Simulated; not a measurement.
The radium ion Ra10+, 78 electrons, occupied as [Xe] 4f14 5d10. Calculated with a radial shooting solver on a logarithmic mesh with Libxc functionals: Dirac Kohn-Sham, BLYP, spin-unpolarised, spherical densities, finite nucleus; Fermi nuclear charge, rms radius 5.7211 fm.

Normalised radial functions P(r) = r R(r) (large component), r in bohr:

r,5p1/2
0.001703,0.0325
0.001952,0.0373
0.002236,0.0429
0.002562,0.0495
0.002935,0.0572
0.003362,0.0662
0.003852,0.0768
0.004413,0.0891
0.005056,0.1034
0.005793,0.1200
0.006637,0.1391
0.007665,0.1622
0.008781,0.1868
0.01006,0.2142
0.01153,0.2438
0.01321,0.2751
0.01513,0.3068
0.01733,0.3372
0.01986,0.3637
0.02275,0.3830
0.02607,0.3908
0.02986,0.3823
0.03421,0.3523
0.0392,0.2960
0.04527,0.2043
0.05186,0.0873
0.05942,-0.0543
0.06808,-0.2093
0.07799,-0.3595
0.08936,-0.4799
0.1024,-0.5422
0.1173,-0.5203
0.1344,-0.3980
0.154,-0.1781
0.1764,0.1115
0.2021,0.4166
0.2315,0.6650
0.2674,0.7852
0.3063,0.7096
0.3509,0.4411
0.4021,0.0215
0.4606,-0.4652
0.5278,-0.9154
0.6046,-1.2364
0.6927,-1.3731
0.7936,-1.3208
0.9093,-1.1223
1.042,-0.8482
1.193,-0.5701
1.378,-0.3272
1.579,-0.1687
1.809,-0.0751
2.073,-0.0284
2.375,-0.0089
2.721,-0.0022
3.117,-0.0004

5p1/2: eigenvalue -319.10 eV, 3 radial nodes at r = 0.0565, 0.168, 0.405 bohr, <r> = 0.762 bohr, 90 % of the charge inside 1.09 bohr.

Timing: the calculation behind this took 0.13 s of wall time on one thread (processor not recorded).
